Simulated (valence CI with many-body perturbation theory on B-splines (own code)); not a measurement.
## E1 line list for Pa LXXVIII

Computed by configuration interaction combined with many-body perturbation theory (CI+MBPT): four valence electrons over a frozen Dirac-Fock core [Ne], radial functions for each j: 11 s, 11 p, 10 d, 8 f, 5 g, 2 h, with the one-electron correlation potential Σ1 (screened to all orders), the two-electron term Σ2, the three-electron term Σ3, Breit, model QED; selected single and double excitations, second order for the rest, scaled by the run's own slope (own B-spline code, finite nucleus).

The last digits are not significant, and no measured levels were compared; by estimate large intervals hold to a few tenths of a per cent, small ones and those within an open d or f shell to about a per cent. Among the levels kept, up to 600 cm⁻¹ of a level comes from second order outside the variational space, and about a tenth of that is noise between levels of different J, which matters for small intervals.

Lines 1 to 50 of 553 in falling wavelength, among levels below 31573 × 10³ cm⁻¹, chosen from the strongest by gf and those to the six lowest levels. Wavelengths and rates use the calculated energies. Electric multipoles are in the length gauge with retardation, E1 and E2 with the static RPA response of the core. Weak lines are less certain than strong ones. Lines between different terms over intervals too small for the method are left out, as are lines whose strength nearly cancels. The highest levels of a list are the least certain.

Levels are named by their leading jj configuration (3d3/2^4 stands for four electrons in 3d with j = 3/2), which in mixed levels can hold well under half, so a name can repeat and another be missing. Letters in brackets count levels of one name in rising energy.

| λ vac (nm) | Upper | Lower | A (s⁻¹) | log gf | Branch % |
| --- | --- | --- | --- | --- | --- |
| 6.364 | (3s 3p1/2 3d3/2 3d5/2) J=5 | (3s^2 3d3/2 3d5/2) J=4 | 2.18e+10 | -0.84 | 2.6 |
| 6.279 | (3p1/2 3p3/2^2 3d3/2) J=4 | (3s 3p3/2^2 3d3/2) J=3 [b] | 1.27e+10 | -1.17 | 0.1 |
| 6.178 | (3s 3p1/2 3p3/2 3d3/2) J=4 | (3s^2 3p3/2 3d3/2) J=3 | 1.84e+10 | -1.02 | 21.9 |
| 5.600 | (3p1/2^2 3d3/2 3d5/2) J=4 | (3s 3p1/2 3d3/2 3d5/2) J=3 [d] | 2.75e+10 | -0.93 | 2.8 |
| 5.482 | (3s 3p1/2 3d5/2^2) J=5 | (3s^2 3d5/2^2) J=4 | 4.92e+10 | -0.61 | 3.5 |
| 5.452 | (3s 3p1/2 3p3/2 3d5/2) J=5 | (3s^2 3p3/2 3d5/2) J=4 | 3.75e+10 | -0.74 | 99.2 |
| 5.416 | (3s 3p1/2^2 3p3/2) J=2 | (3s^2 3p1/2 3p3/2) J=2 | 2.32e+10 | -1.29 | 43.9 |
| 5.408 | (3s 3p1/2 3p3/2^2) J=3 | (3s^2 3p3/2^2) J=2 | 2.81e+10 | -1.06 | 1.2 |
| 5.377 | (3s 3p1/2 3d5/2^2) J=3 [a] | (3s^2 3d5/2^2) J=2 | 4.43e+10 | -0.87 | 2.6 |
| 5.317 | (3s 3p1/2 3p3/2 3d5/2) J=4 [c] | (3s^2 3p3/2 3d5/2) J=3 | 2.57e+10 | -1.01 | 0.4 |
| 5.278 | (3s 3p1/2 3d3/2 3d5/2) J=4 [c] | (3s^2 3d3/2 3d5/2) J=4 | 2.38e+10 | -1.05 | 0.1 |
| 5.258 | (3p1/2^2 3p3/2 3d5/2) J=4 | (3s 3p1/2 3p3/2 3d5/2) J=3 [c] | 2.35e+10 | -1.06 | 0.6 |
| 5.251 | (3p1/2^2 3d3/2 3d5/2) J=4 | (3s 3p1/2 3d3/2 3d5/2) J=4 [c] | 2.17e+10 | -1.09 | 2.2 |
| 5.238 | (3s 3p1/2 3p3/2 3d5/2) J=3 [b] | (3s^2 3p3/2 3d5/2) J=2 | 3.47e+10 | -1.00 | 1.4 |
| 5.219 | (3s 3p1/2^2 3d5/2) J=3 | (3s^2 3p1/2 3d5/2) J=3 | 3.17e+10 | -1.04 | 4.1 |
| 5.187 | (3s 3p1/2 3p3/2 3d3/2) J=3 [c] | (3s^2 3p3/2 3d3/2) J=3 | 3.90e+10 | -0.96 | 0.2 |
| 5.160 | (3s 3p1/2^2 3p3/2) J=2 | (3s^2 3p1/2 3p3/2) J=1 | 2.97e+10 | -1.23 | 56.1 |
| 5.157 | (3s 3p1/2^2 3d5/2) J=3 | (3s^2 3p1/2 3d5/2) J=2 | 5.05e+10 | -0.85 | 6.6 |
| 5.134 | (3p1/2^2 3p3/2 3d3/2) J=3 | (3s 3p1/2 3p3/2 3d3/2) J=3 [c] | 3.09e+10 | -1.07 | 1.0 |
| 5.099 | (3s 3p1/2 3d5/2^2) J=2 [b] | (3s^2 3d5/2^2) J=2 | 4.86e+10 | -1.02 | 2.1 |
| 5.038 | (3p1/2^2 3p3/2 3d5/2) J=3 | (3s 3p1/2 3p3/2 3d5/2) J=3 [d] | 2.71e+10 | -1.14 | 0.7 |
| 5.032 | (3p1/2^2 3p3/2 3d5/2) J=3 | (3s 3p1/2 3p3/2 3d5/2) J=2 [c] | 4.19e+10 | -0.95 | 1.1 |
| 5.032 | (3s 3p1/2^2 3d3/2) J=1 | (3s^2 3p1/2 3d3/2) J=2 | 6.36e+10 | -1.14 | 62.7 |
| 5.022 | (3s 3p1/2 3d5/2^2) J=4 [b] | (3s^2 3d5/2^2) J=4 | 3.97e+10 | -0.87 | 2.3 |
| 4.985 | (3p1/2 3p3/2^2 3d3/2) J=3 [a] | (3s 3p3/2^2 3d3/2) J=2 [b] | 2.74e+10 | -1.15 | 0.1 |
| 4.968 | (3s 3p1/2 3d3/2 3d5/2) J=3 [d] | (3s^2 3d3/2 3d5/2) J=4 | 4.02e+10 | -0.98 | 0.2 |
| 4.955 | (3p1/2 3p3/2^2 3d3/2) J=4 | (3s 3p3/2^2 3d3/2) J=4 | 3.19e+10 | -0.98 | 0.2 |
| 4.951 | (3p1/2^2 3d5/2^2) J=4 | (3s 3p1/2 3d5/2^2) J=3 [b] | 7.80e+10 | -0.59 | 5.1 |
| 4.950 | (3s 3p1/2 3d5/2^2) J=3 [b] | (3s^2 3d5/2^2) J=4 | 5.09e+10 | -0.88 | 1.9 |
| 4.889 | (3s 3p1/2 3p3/2 3d5/2) J=3 [d] | (3s^2 3p3/2 3d5/2) J=3 | 4.03e+10 | -1.00 | 0.4 |
| 4.882 | (3p1/2^2 3d5/2^2) J=4 | (3s 3p1/2 3d5/2^2) J=4 [b] | 6.48e+10 | -0.68 | 4.3 |
| 4.868 | (3p1/2 3p3/2^2 3d3/2) J=3 [a] | (3s 3p3/2^2 3d3/2) J=3 [a] | 3.66e+10 | -1.04 | 0.2 |
| 4.839 | (3s 3p1/2^2 3d5/2) J=2 | (3s^2 3p1/2 3d5/2) J=3 | 7.12e+10 | -0.90 | 8.7 |
| 4.836 | (3p1/2^2 3d5/2^2) J=2 | (3s 3p1/2 3d5/2^2) J=1 [a] | 5.47e+10 | -1.02 | 3.2 |
| 4.834 | (3s 3p1/2^2 3d3/2) J=2 | (3s^2 3p1/2 3d3/2) J=2 | 5.16e+10 | -1.04 | 52.1 |
| 4.817 | (3p1/2^2 3d3/2^2) J=2 | (3s 3p1/2 3d3/2^2) J=3 | 3.85e+10 | -1.17 | 12.4 |
| 4.811 | (3p1/2^2 3d3/2 3d5/2) J=3 | (3s 3p1/2 3d3/2 3d5/2) J=3 [b] | 6.81e+10 | -0.78 | 7.5 |
| 4.806 | (3p1/2^2 3d5/2^2) J=2 | (3s 3p1/2 3d5/2^2) J=2 [b] | 8.81e+10 | -0.82 | 5.1 |
| 4.800 | (3s 3p1/2 3p3/2^2) J=2 [b] | (3s^2 3p3/2^2) J=2 | 4.62e+10 | -1.10 | 0.6 |
| 4.764 | (3s 3p1/2^2 3p3/2) J=1 | (3s^2 3p1/2 3p3/2) J=2 | 7.25e+10 | -1.13 | 2.1 |
| 4.753 | (3s 3p1/2^2 3d3/2) J=1 | (3s 3p1/2^2 3p3/2) J=1 | 2.62e+10 | -1.57 | 25.8 |
| 4.728 | (3p1/2 3p3/2^2 3d3/2) J=2 [a] | (3s 3p3/2^2 3d3/2) J=2 [a] | 4.24e+10 | -1.15 | 0.2 |
| 4.725 | (3p1/2 3p3/2^3) J=1 | (3s 3p3/2^3) J=2 | 8.66e+10 | -1.06 | 0.4 |
| 4.719 | (3p1/2^2 3p3/2 3d5/2) J=1 | (3s 3p1/2 3p3/2 3d5/2) J=1 [c] | 8.11e+10 | -1.09 | 2.2 |
| 4.714 | (3p1/2^2 3d3/2 3d5/2) J=2 | (3s 3p1/2 3d3/2 3d5/2) J=2 [c] | 5.56e+10 | -1.03 | 5.8 |
| 4.699 | (3s 3p1/2 3d3/2^2) J=2 [b] | (3s 3p1/2 3p3/2 3d3/2) J=2 [b] | 4.43e+10 | -1.13 | 0.6 |
| 4.691 | (3p1/2^2 3d5/2^2) J=0 | (3s 3p1/2 3d5/2^2) J=1 [b] | 2.93e+11 | -1.01 | 14.3 |
| 4.652 | (3p1/2^2 3p3/2 3d5/2) J=3 | (3s 3p1/2 3p3/2 3d5/2) J=4 [c] | 5.06e+10 | -0.94 | 1.3 |
| 4.603 | (3s 3p1/2 3p3/2 3d5/2) J=3 [c] | (3s^2 3p3/2 3d5/2) J=4 | 5.72e+10 | -0.90 | 0.5 |
| 4.583 | (3p1/2^2 3d5/2^2) J=2 | (3s 3p1/2 3d5/2^2) J=3 [a] | 1.26e+11 | -0.70 | 7.3 |

Time and hardware: the calculation behind this took 66 s of wall time on one thread of AMD EPYC 9R45 (Zen 5). The host was shared with other jobs, which can slow a run.
